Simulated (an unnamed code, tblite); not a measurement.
Forces on [MnCl4(bpy)]- (C10H8Cl4MnN2⁻) at its PBE-D4/def2-SVP geometry. Total charge -1; triplet.

The xTB rows come from tblite. Correlated methods freeze 37 core orbitals; core or outer-core shells of Mn are correlated, in sets that lack core-valence functions. Single mean-field runs in def2-TZVP are fitted with def2-universal-jkfit. At r2SCAN-D4/def2-TZVP, PBE-QIDH/def2-TZVP the charge -1 triplet is spin-contaminated (final ⟨S²⟩ up to 2.58, 2.00 for a pure state). The order of the spin states hangs on the level: the quintet lies 0.44 eV below the triplet at r2SCAN-D4/def2-TZVP, but 1.31 eV above it at GFN2-xTB.

GFN2-xTB (tblite), largest force 0.86 eV/Å:

```xyz
25
positions Å, forces eV/Å
Mn   -1.042   -1.250   -1.430    0.088    0.103    0.116
Cl   -2.483   -1.722    0.303    0.219    0.070   -0.281
Cl    0.551   -0.597   -2.957   -0.262   -0.116    0.236
N     0.436   -1.364   -0.072    0.151    0.063    0.165
C     1.152   -2.474    0.197   -0.003    0.448    0.199
C     2.152   -2.504    1.167   -0.092    0.224    0.006
C     2.432   -1.326    1.901   -0.182   -0.154   -0.239
C     1.699   -0.178    1.622   -0.026   -0.106   -0.070
C     0.695   -0.204    0.624    0.367   -0.778    0.058
C    -0.118    0.920    0.235   -0.569    0.515   -0.393
C    -0.026    2.223    0.780   -0.077   -0.027   -0.101
C    -0.851    3.235    0.307   -0.131   -0.229   -0.213
C    -1.774    2.931   -0.724    0.165   -0.125    0.127
C    -1.824    1.632   -1.224    0.337   -0.016    0.358
N    -1.028    0.646   -0.763    0.066    0.193    0.114
H     0.874   -3.352   -0.409    0.263    0.415    0.407
H     2.701   -3.440    1.347   -0.311    0.623   -0.072
H     3.213   -1.314    2.677   -0.474   -0.037   -0.483
H     1.890    0.755    2.171   -0.095   -0.585   -0.316
H     0.706    2.423    1.576   -0.459   -0.092   -0.482
H    -0.784    4.252    0.725   -0.066   -0.616   -0.275
H    -2.451    3.694   -1.137    0.456   -0.439    0.298
H    -2.517    1.319   -2.023    0.336    0.312    0.443
Cl   -2.742   -0.876   -2.876    0.381   -0.137    0.303
Cl   -0.861   -3.428   -2.015   -0.084    0.491    0.094
```

r2SCAN-D4/def2-TZVP (unnamed code), largest force 0.66 eV/Å:

```
Mn 0.056 0.066 0.080
Cl -0.043 -0.042 -0.048
Cl -0.030 -0.048 -0.056
N 0.229 0.035 0.234
C 0.115 -0.076 0.095
C -0.092 0.061 -0.067
C -0.122 0.061 -0.096
C 0.009 -0.070 -0.019
C 0.133 -0.110 0.074
C -0.073 0.171 -0.023
C -0.051 0.016 -0.049
C 0.037 -0.163 -0.018
C 0.040 -0.123 -0.003
C -0.052 0.158 0.012
N 0.044 0.297 0.144
H 0.202 0.495 0.379
H -0.284 0.485 -0.096
H -0.396 -0.004 -0.393
H -0.091 -0.480 -0.273
H -0.377 -0.092 -0.404
H -0.034 -0.516 -0.210
H 0.351 -0.396 0.212
H 0.395 0.231 0.470
Cl 0.091 -0.075 0.057
Cl -0.056 0.119 -0.004
```

PBE-QIDH/def2-TZVP (unnamed code), largest force 7.24 eV/Å:

```
Mn 0.898 -1.518 0.308
Cl 0.046 0.394 -0.141
Cl -0.250 0.269 0.214
N 0.366 2.050 1.103
C 0.554 0.244 0.685
C -0.306 1.309 0.214
C -0.523 -1.403 -1.052
C -1.502 0.352 -1.345
C 2.708 -4.979 0.796
C -4.806 4.360 -3.210
C 0.054 -2.203 -0.744
C -1.591 -1.343 -2.052
C 1.498 -0.184 1.446
C 1.410 -0.225 1.410
N 1.893 3.775 3.115
H 0.070 0.597 0.297
H -0.340 0.649 -0.095
H -0.514 -0.013 -0.513
H -0.110 -0.622 -0.350
H -0.482 -0.071 -0.507
H -0.060 -0.657 -0.279
H 0.487 -0.461 0.312
H 0.439 0.071 0.465
Cl -0.048 -0.026 -0.062
Cl 0.110 -0.364 -0.017
```

Run times (inputs of 25 atoms; wall time, on AMD EPYC 7R13): r2SCAN-D4/def2-TZVP single point in the unnamed code, 13 s on one NVIDIA H100 GPU, with 2 threads. Each time covers all that its run computed. The hosts and some GPUs were shared, so the times are rough. The unnamed code was a development build.
